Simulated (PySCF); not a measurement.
The vertical singlet excitations below were computed for one of the candidates. Computed with TDDFT CAM-B3LYP/def2-SVPD, vertical, gas phase, core orbitals frozen in the response in PySCF. Geometries: GFN2-xTB, one conformer each.

```json
{"state": "S1", "ν̃ (cm⁻¹)": "61840", "f": "0.0095", "main configurations (H = HOMO, L = LUMO)": "H→L (82%)"}
{"state": "S2", "ν̃ (cm⁻¹)": "66440", "f": "0.011", "main configurations (H = HOMO, L = LUMO)": "H-1→L (80%)"}
{"state": "S3", "ν̃ (cm⁻¹)": "69660", "f": "0.070", "main configurations (H = HOMO, L = LUMO)": "H→L+1 (81%)"}
{"state": "S4", "ν̃ (cm⁻¹)": "72150", "f": "0.0095", "main configurations (H = HOMO, L = LUMO)": "H→L+2 (54%), H-2→L (13%), H→L+3 (12%)"}
{"state": "S5", "ν̃ (cm⁻¹)": "73760", "f": "0.026", "main configurations (H = HOMO, L = LUMO)": "H-1→L+1 (55%), H-1→L+2 (8%)"}
{"state": "S6", "ν̃ (cm⁻¹)": "74750", "f": "0.0053", "main configurations (H = HOMO, L = LUMO)": "H→L+2 (23%), H→L+5 (22%), H-2→L (21%)"}
{"state": "S7", "ν̃ (cm⁻¹)": "75490", "f": "0.021", "main configurations (H = HOMO, L = LUMO)": "H-1→L+2 (41%), H-1→L+1 (12%), H→L+2 (9%)"}
{"state": "S8", "ν̃ (cm⁻¹)": "77330", "f": "0.023", "main configurations (H = HOMO, L = LUMO)": "H→L+3 (48%), H-2→L (32%)"}
```

Triplets computed (Tamm–Dancoff): 7.30, 7.80, 8.20 eV.

Task: Which structure fits? All have the formula C2H5F3OSi.
A. `CO[SiH2]C(F)(F)F`
B. `F[SiH2]OCC(F)F`
C. `C[Si@H](O)C(F)(F)F`
D. `FC(F)(CO)[SiH2]F`
E. `CCO[Si](F)(F)F`

Result: C. Its S1 lies at 7.67 eV; the nearest of the others has S1 at 7.29 eV. S1 is HOMO→LUMO (82%). Löwdin shares by element: HOMO carbon 34%, oxygen 21%, silicon 16% (atoms not listed hold the other 29%); LUMO oxygen 27%, silicon 25%, hydrogen 15% or more, carbon 7% or more (atoms not listed hold the other 25%). At the same level the other candidates give, for their lowest levels:
- `F[SiH2]OCC(F)F`: 8.24 eV (f 0.016); 8.36 eV (f 0.014); 8.74 eV (f 0.011); 8.95 eV (f 0.056); 9.26 eV (f 0.015); T1 7.81 eV; HOMO -10.71, LUMO 0.99 eV
- `CO[SiH2]C(F)(F)F`: 7.25 eV (f 0.001); 7.81 eV (f 0.033); 8.32 eV (f 0.017); 8.61 eV (f 0.051); 8.73 eV (f 0.000); T1 6.92 eV; HOMO -10.32, LUMO 0.56 eV
- `OCC(F)(F)[SiH2]F`: 7.29 eV (f 0.011); 7.37 eV (f 0.017); 8.09 eV (f 0.021); 8.27 eV (f 0.007); 8.46 eV (f 0.001); T1 6.81 eV; HOMO -10.09, LUMO 0.58 eV
- `CCO[Si](F)(F)F`: 8.36 eV (f 0.000); 8.90 eV (f 0.009); 9.32 eV (f 0.006); 9.73 eV (f 0.040); 9.83 eV (f 0.053); T1 8.10 eV; HOMO -10.93, LUMO 0.70 eV

Conformer computed: `[CH3:1][Si@H:2]([OH:3])[C:4]([F:5])([F:6])[F:7]`: C1–Si2–C4–F5 -53°, H–O3–Si2–C1 -67°.

Without π bonds the low states are Rydberg-like; a valence basis with one diffuse set may place them up to an eV too high.

Time and hardware: 5 timed runs behind this (TDDFT CAM-B3LYP/def2-SVPD; inputs of 12 atoms) took 71 to 80 s of wall time each (median 73 s), on one thread of Arm Neoverse N1. The hosts were shared with other jobs, which can slow a run.
